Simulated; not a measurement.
All-electron atom: Re4+ in [Kr] 4d10 4f14 5s2 5p4 5d3 6s2 (not the ground configuration).

Method: scalar-relativistic Kohn-Sham, SCAN, spin-unpolarised, spherical densities, finite nucleus; meta-GGA in the generalised Kohn-Sham scheme; Fermi nuclear charge, rms radius 5.3698 fm; computed with a radial shooting solver on a logarithmic mesh with Libxc functionals.

Energy parts (eV):
| part | energy |
|---|---|
| total | -454008.72 |
| kinetic | 501579.30 |
| electron-nucleus | -1119613.71 |
| Hartree | 172991.49 |
| exchange-correlation | -8965.80 |

Orbitals (lengths in bohr, moments of r in powers of bohr; r(90%) holds 90 % of the orbital's charge):
\begin{tabular}{lrrrr}
orbital & occ. & eigenvalue (eV) & r(90%) & <r^4> \\ \hline
1s & 2 & -71789.85 & 0.0329 & 5.464e-07 \\
2s & 2 & -12523.78 & 0.118 & 0.00008163 \\
2p & 6 & -10934.36 & 0.111 & 0.00006458 \\
3s & 2 & -2957.053 & 0.289 & 0.002981 \\
3p & 6 & -2485.435 & 0.296 & 0.003228 \\
3d & 10 & -1949.782 & 0.278 & 0.002502 \\
4s & 2 & -669.8182 & 0.631 & 0.06930 \\
4p & 6 & -514.4159 & 0.679 & 0.09229 \\
4d & 10 & -318.6780 & 0.748 & 0.1339 \\
4f & 14 & -101.9877 & 0.936 & 0.3527 \\
5s & 2 & -143.3758 & 1.45 & 1.921 \\
5p & 4 & -102.7058 & 1.67 & 3.366 \\
5d & 3 & -54.2244 & 2.23 & 10.42 \\
6s & 2 & -44.1812 & 3.19 & 44.80 \\
\end{tabular}

The highest occupied level is 6s at -44.181 eV. The density falls to 0.001 e/bohr^3 at r = 3.69 bohr.

Empty levels of this run are not shown, since the potential may be unsettled where no density lies.

Timing: the calculation behind this needed 0.22 s on one thread (processor not recorded).
